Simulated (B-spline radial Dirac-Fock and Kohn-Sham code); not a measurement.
The N4-O23O23 Auger spectrum of Lr⁹⁺

System: the Lr⁹⁺ ion in the configuration [Rn] 5f8.

Input file task.json (cfg lists n, l and occupation; rrms is the nuclear radius in fm):

```json
{"items": [{
  "Z": 103,
  "q": 9,
  "cfg": [[1, 0, 2], [2, 0, 2], [2, 1, 6], [3, 0, 2], [3, 1, 6], [3, 2, 10], [4, 0, 2], [4, 1, 6], [4, 2, 10], [4, 3, 14], [5, 0, 2], [5, 1, 6], [5, 2, 10], [5, 3, 8], [6, 0, 2], [6, 1, 6]],
  "A": 266,
  "rrms": 5.9465,
  "do": ["binding", "quiet", "double"]
}]}
```

Command: `python xray_run.py task.json out`

Calculated with a B-spline atomic structure program, using relaxed Dirac-Fock hole states (ΔSCF) with Breit and QED corrections and a finite nucleus. The two-hole levels come from diagonalising the Coulomb interaction among the jj configurations; intensities are independent-particle Coulomb rates. Kinetic energies are from the vacuum level. Correlation and solid-state effects are left out. Open outer shells are spectators and are not coupled to the holes.

```
kinetic energy (eV)  J  leading jj holes (weight)  leading LS term (weight)  intensity (%)
              137.9  0                O2O2 (1.00)                ³P0 (0.64)           25.8
              259.5  2                O2O3 (1.00)                ¹D2 (0.68)           55.7
              262.8  1                O2O3 (1.00)                ³P1 (1.00)            2.3
              374.9  0                O3O3 (1.00)                ¹S0 (0.64)            1.7
              381.5  2                O3O3 (1.00)                ³P2 (0.68)           14.5
```

The strongest line, by its leading LS label ¹D2, lies at 259.5 eV. The mean weight of the leading component is 1.00 in jj and 0.73 in LS coupling, so jj labels describe these levels better.
